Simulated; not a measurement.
Question: Coherent X-ray form factor from a spherical all-electron density. Method: scalar-relativistic Kohn-Sham, PBE, spin-unpolarised, spherical densities, point nucleus; computed with a radial shooting solver on a logarithmic mesh with Libxc functionals.

sin(theta)/lambda (1/angstrom)  f0 (electrons)
0.05                                    87.881
0.1                                     84.872
0.15                                    80.746
0.2                                     76.242
0.25                                    71.836
0.3                                     67.758
0.4                                     60.716
0.5                                     54.826
0.6                                     49.704
0.8                                     41.272
1                                       34.870
1.25                                    28.713
1.5                                     23.834
2                                       17.320

The species is in the configuration that NIST lists as its ground one. Which atom or ion scatters so?

Answer: The protactinium ion Pa2+, [Rn] 5f2 6d1. Extrapolating in s^2 from the first two rows gives f0(0) = 88.9, near the electron count 89; among species with that count, the fall with angle is slower the higher Z, and the table is that of Z = 91; from so few rows the species is fixed only to a neighbour or two.

Time and hardware: the calculation behind this took 0.21 s of wall time on one thread (processor not recorded).
